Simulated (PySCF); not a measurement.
# Computed spin Hamiltonian

Compound: C5H7FN (doublet state).
SMILES with atom numbers: `[CH2:1]=[N:2][CH:3]/[CH:4]=[CH:5]\[CH2:6][F:7]` (hydrogens: H8, H9 on C1; H10 on C3; H11 on C4; H12 on C5; H13, H14 on C6)

Structure used (GFN2-xTB), in Å, numbered top down from 1:
```
atom  x, y, z in Å
C1     2.380    0.449   -0.541
N2     1.153    0.435   -0.180
C3     0.689    0.293    1.053
C4    -0.644   -0.073    1.319
C5    -1.596   -0.365    0.399
C6    -1.381   -0.344   -1.070
F7    -2.567   -0.533   -1.738
H8     2.608    0.740   -1.553
H9     3.206    0.143    0.100
H10    1.331    0.526    1.903
H11   -0.916   -0.124    2.364
H12   -2.596   -0.619    0.717
H13   -0.703   -1.145   -1.393
H14   -0.965    0.615   -1.402
```

The hyperfine couplings belong to this conformer and change with its torsions.

Method used: UKS B3LYP, pcH-1 on C F H N, non-relativistic, mean-field spin-orbit, GIAO in PySCF. The structure is a single GFN2-xTB conformer in the gas phase; no vibrational or solvent corrections. Couplings are sensitive to structure, and on GFN2-xTB geometries they can be far from those on DFT ones. The frame is twisted about the N2–C3 bond at this geometry (dihedral C1–N2–C3–H10 = 22°); couplings at other torsion angles weren't computed. No stability test was run, so a lower SCF solution isn't excluded. ⟨S²⟩ is 0.784 where a pure state has 0.75.

| Item | Value |
| --- | --- |
| g1, g2, g3 | 2.00213, 2.00241, 2.00253 |
| g_iso | 2.00236 |
| Form of g | rhombic: the two nearest values differ by 30 % of g3 − g1 |
| ⟨S²⟩ | 0.7840 (exact 0.7500) |
| HOMO–LUMO gap, α and β orbitals | 4.22, 4.42 eV |

Hyperfine couplings atom by atom, in 10⁻⁴ cm⁻¹; T1 to T3 are the principal values of the dipolar part (1 × 10⁻⁴ cm⁻¹ = 2.998 MHz):

| atom | isotope | a_iso | T1 | T2 | T3 | Mulliken spin population |
| --- | --- | --- | --- | --- | --- | --- |
| C1 | 13C | 16.4 | -11.8 | -11.1 | 22.9 | 0.43 |
| N2 | 14N | -0.1 | -4.7 | 1.2 | 3.5 | -0.11 |
| C3 | 13C | 17.9 | -13.7 | -13.2 | 26.9 | 0.49 |
| C4 | 13C | -12.0 | -8.1 | 3.3 | 4.8 | -0.21 |
| C5 | 13C | 13.0 | -12.2 | -11.7 | 23.9 | 0.46 |
| C6 | 13C | -5.1 | -0.3 | 0.0 | 0.3 | -0.03 |
| F7 | 19F | -1.0 | -1.4 | -0.3 | 1.7 | 0.00 |
| H8 | 1H | -9.5 | -5.4 | -0.5 | 6.0 | -0.02 |
| H9 | 1H | -8.1 | -4.6 | -0.6 | 5.2 | -0.01 |
| H10 | 1H | -9.5 | -5.7 | -0.5 | 6.2 | -0.02 |
| H11 | 1H | 3.3 | -1.3 | -0.6 | 1.9 | 0.01 |
| H12 | 1H | -10.1 | -5.9 | -0.1 | 6.0 | -0.02 |
| H13 | 1H | 15.2 | -1.0 | -0.1 | 1.1 | 0.02 |
| H14 | 1H | 18.9 | -1.0 | 0.0 | 1.0 | 0.02 |

Largest spin populations (Mulliken): C3 (+0.49), C5 (+0.46), C1 (+0.43) and C4 (-0.21). Three atoms exceed +0.15. The positive populations add up to 1.43 and the negative ones to -0.43, together 2S = 1.

The SMILES `C=N[CH]/C=C\CF` draws the unpaired electron on C3, whose computed spin population is only +0.49.

Axes: g3 points within 7° of the C4–C5 bond.

Under fast tumbling the dipolar parts average out, and these isotropic splittings remain (the largest six): 2 × 1H (H13/H14, I = 1/2, 3 lines) with 1.82 mT, 1 × 1H (H12, I = 1/2, 2 lines) with 1.08 mT, 1 × 1H (H10, I = 1/2, 2 lines) with 1.02 mT, 1 × 1H (H8, I = 1/2, 2 lines) with 1.01 mT, 1 × 1H (H9, I = 1/2, 2 lines) with 0.86 mT and 1 × 1H (H11, I = 1/2, 2 lines) with 0.35 mT.

Nuclei that the bonding pattern makes equivalent are averaged, as if the motion that swaps them (rotation, inversion, ring flip) were fast. The 1H value of +51.1 MHz is a mean of couplings from 45.5 to 56.7 MHz in this one geometry, not an average over conformers.

The 13C coupling of C3 (53.7 MHz) shows only in satellite lines or after enrichment, since that isotope makes up about 1.07 % of natural carbon.

β density exceeds α density at some nuclei, such as C4 (-0.0321), C6 (-0.0137) and H12 (-0.0068), spin density in bohr⁻³. In a single determinant that takes different orbitals for the two spins, that is spin polarisation.

The run took 49 s (with the writing of density and orbital grids) on an Arm Neoverse V1 with one thread, no GPU (shared host), and the process peaked at 0.97 GiB of memory.
